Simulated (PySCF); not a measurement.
AgCl (SMILES [Cl][Ag]), singlet, geometry from GFN2-xTB (such geometries of metal compounds can be far from the true shape) (core potentials on Ag), atoms displaced at random by about 0.08 Å a coordinate.

PySCF was given this input:
```python
from pyscf import gto, scf, dft

mol = gto.Mole()
mol.atom = '''
    Ag   -0.182819    0.018743   -0.473839
    Cl   -0.134546    0.087108    1.765569
'''
mol.basis = 'def2-svp'
mol.ecp = {'Ag': 'def2-svp'}
mol.charge = 0
mol.spin = 0
mol.verbose = 3
mol.build()

mf = dft.RKS(mol)
mf.xc = 'pbe'
mf.kernel()
g = mf.nuc_grad_method()
grad = g.kernel()
```

Q: What HOMO energy does PySCF with PBE/def2-SVP, gradient give?

A: -6.20 eV

Q: Give the nuclear repulsion energy at the level PBE/def2-SVP, gradient.

A: 76.2724 Eh

Q: What is the computed total energy (PBE/def2-SVP, gradient)?

A: -606.8588 Eh

Q: Estimate the Mulliken (on the basis functions themselves) charges in atom order that PBE/def2-SVP, gradient returns for this input.

A: Ag1 0.26, Cl2 -0.26

Q: Estimate the dipole moment that PBE/def2-SVP, gradient returns for this input.

A: 4.36 D

Q: What HOMO-LUMO gap does PBE/def2-SVP, gradient give?

A: 2.31 eV
